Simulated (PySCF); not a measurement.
A computed series MCl2

Computed with PySCF 2.14.0, PBE0, def2-SVP on the ligands, density fitting, scalar-relativistic core potentials, no spin-orbit coupling, vacuum. Each member is relaxed from one template within its symmetry. Distances are means of the shortest metal–ligand contacts, charges and spins Mulliken's; removal energies are rigid, with the ligand's formal charge and no counterpoise, so too large; for an anion taken off a cation in vacuum most of it is the attraction of opposite charges, and multiply charged cations can part far more cheaply with an electron moved from ligand to metal. lcecp potentials hold a fixed number of 4f electrons in the core, out of states, spins and gaps.

| metal | basis on the metal | point group | M–Cl (Å) | charge on M (e) | dipole (D) | removal of one Cl (eV) | strongest infrared band, degenerate modes summed (cm⁻¹) | unstable modes (below −25 cm⁻¹) |
| --- | --- | --- | --- | --- | --- | --- | --- | --- |
| La | lcecp-0-SVP with ECP47 | C2v | 2.703 | 0.89 | 6.67 | 7.72 | 301 | 0 |
| Eu | lcecp-0-SVP with ECP53 | C2v | 2.616 | 0.85 | 5.71 | 8.03 | 305 | 0 |
| Dy | lcecp-0-SVP with ECP56 | C2v | 2.591 | 0.83 | 4.74 | 8.17 | 305 | 0 |
| Yb | lcecp-0-SVP with ECP60 | C2v | 2.563 | 0.82 | 2.86 | 8.34 | 311 | 0 |
| Hg | def2-SVP with ECP60 | D∞h | 2.282 | 0.56 | 0.00 | 10.29 | 405 | 0 |
| Ra | CRENBL with ECP78 | C2v | 2.823 | 1.05 | 7.54 | 7.40 | 273 | 0 |

Problem. A further member has point group C2v, M–Cl (Å) 2.654, charge on M (e) 0.86, dipole (D) 6.24, removal of one Cl (eV) 7.88, strongest infrared band, degenerate modes summed (cm⁻¹) 304, unstable modes (below −25 cm⁻¹) 0. Which metal is it?

Solution. Nd, lcecp-0-SVP with ECP50. The answer isn't unique; the calculation gave this one.

From La to Yb the M–Cl distance shrinks by 0.14 Å, the lanthanide contraction, and the energy to remove one Cl rises by 0.62 eV.

One start shape was tried for each, so a minimum needn't be the lowest isomer. Oxidation states forced by the potential, rare, strongly oxidising or of another configuration in reality: LaCl2, NdCl2, DyCl2.

Cost: 28 timed runs behind this (inputs of 3 atoms) took 0.2 to 80 s of wall time each (median 5.1 s), on 2 threads of various AMD EPYC and Arm Neoverse processors. The hosts were shared, so the times are rough.
